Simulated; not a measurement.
Two isomers of CH6BrNOSi: A = `NC[SiH](O)Br`, B = `CN[SiH](O)Br`.

Gas-phase electronic energies from the program, PBE0-D4/def2-TZVP geometries. CCSD(T)/CBS adds triple-zeta CCSD(T) − MP2 to the extrapolated MP2 energy (def2 sets, frozen cores). Functionals use def2-TZVPP. B3LYP here is the variant with VWN-RPA as its local correlation; programs differ in this. For Br outer-core shells are correlated without core-valence functions, which leaves a few kJ/mol of doubt a bond. Scalar relativity is left out up to krypton. One conformer a species, not always the lowest.

**Question.** Which is lower in electronic energy at CCSD(T)/CBS, and by how much? (Best estimate.)

**Answer.** The program gave: B, by 17.4 kcal/mol.

**Question.** Give E(B) − E(A) in kcal/mol with CCSD(T)/def2-TZVPP, B2PLYP, B3LYP, PBE0-D4, r2SCAN-D4, HF/def2-TZVPP, PBE-D4. (Best estimate.)

**Answer.** The calculation gave: CCSD(T)/def2-TZVPP -17.4, B2PLYP -17.6, B3LYP -17.2, PBE0-D4 -15.9, r2SCAN-D4 -16.6, HF/def2-TZVPP -19.8, PBE-D4 -14.7. None reverses the order clearly.

Largest T1 diagnostic: 0.009.

From PBE to PBE0 (25 % exact exchange), in def2-TZVPP and without D4, E(B) − E(A) moves by −1.1 kcal/mol. In def2-TZVPP, CCSD(T) changes the Hartree–Fock value by +2.5 kcal/mol (the triples alone add +0.4 kcal/mol) and MP2 changes it by +1.9 kcal/mol.

Wall-clock times of runs on species here (11 atoms): CCSD(T)/def2-TZVPP single point (2 runs), 3.6 s each; PBE0-D4/def2-TZVP relaxation (2 runs), 15 to 20 s each. They ran on one NVIDIA H100 GPU, with 2 threads of AMD EPYC 7R13. The hosts and some GPUs were shared, and the program was a development build.
